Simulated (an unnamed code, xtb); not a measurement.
# Two structures of ClH3Si3+

We compare a, a doublet given by its coordinates, with b, a doublet given by its coordinates. Both are isolated ions in the gas phase, relaxed with PBE0-D3(BJ)/def2-SVP.

a (Å):

```csv
atom,x (Å),y (Å),z (Å)
Cl,0.9835,-2.7342,-0.8755
Si,-2.5092,-0.2826,-0.1358
Si,-0.7719,-0.3098,1.3468
Si,-0.6558,-2.2852,0.1994
H,-2.7204,0.8601,-1.0648
H,-3.6337,-1.2634,-0.1146
H,-1.5994,-3.4315,0.3035
```

Close contacts (Å): Cl1–Si4 2.01, Si2–Si3 2.28, Si2–Si4 2.75, Si3–Si4 2.29, Si2–H5 1.49, Si2–H6 1.49, Si4–H7 1.49.

b (Å):

```xyz
7

Cl    0.8685   -1.3639   -0.2797
Si   -2.6594   -0.3973   -0.3792
Si   -2.6447   -2.5779   -1.0375
Si   -0.7793   -2.3914    0.2737
H    -1.5986    0.5971   -0.7031
H    -3.8736    0.1875    0.2526
H    -0.5434   -3.1638    1.5216
```

Close contacts (Å): Cl1–Si4 2.02, Si2–Si3 2.28, Si2–Si4 2.82, Si3–Si4 2.29, Si2–H5 1.49, Si2–H6 1.49, Si4–H7 1.49.

Problem. Estimate E(b) − E(a) at the level CCSD(T)/def2-SVP.

Solution. Too close to call at this level: CCSD(T)/def2-SVP gives E(b) − E(a) = +0.036 eV.

Level by level:

```csv
level,geometry,E(b) − E(a) (eV),departure from the last row (eV),"job, with rough time for the two"
PBE0-D3(BJ)/def2-SVP,PBE0-D3(BJ)/def2-SVP,+0.029,−0.007,"optimisation, 2.1 min"
HF/def2-SVP,PBE0-D3(BJ)/def2-SVP,+0.043,+0.007,part of the CCSD(T) run
MP2/def2-SVP,PBE0-D3(BJ)/def2-SVP,+0.030,−0.006,part of the CCSD(T) run
CCSD(T)/def2-SVP,PBE0-D3(BJ)/def2-SVP,+0.036,,"single point, 18 s"
```

The largest departure from CCSD(T)/def2-SVP is that of PBE0-D3(BJ)/def2-SVP, 0.007 eV. Levels run at GFN2-xTB geometries aren't shown.

With harmonic frequencies from PBE0-D3(BJ)/def2-SVP (ideal gas, rigid rotor, one conformer each, 298.15 K, 1 atm): the zero-point term adds +0.005 eV; ΔH is +0.039 and ΔG +0.045 eV.

Open shells are spin-unrestricted, with notable spin contamination under HF/def2-SVP, MP2/def2-SVP, CCSD(T)/def2-SVP. The correlated steps freeze 20 core orbitals. Codes used: unnamed code; the last row on 2 threads of AMD EPYC 7R43 64-Core Processor (Zen 3) on a shared host.
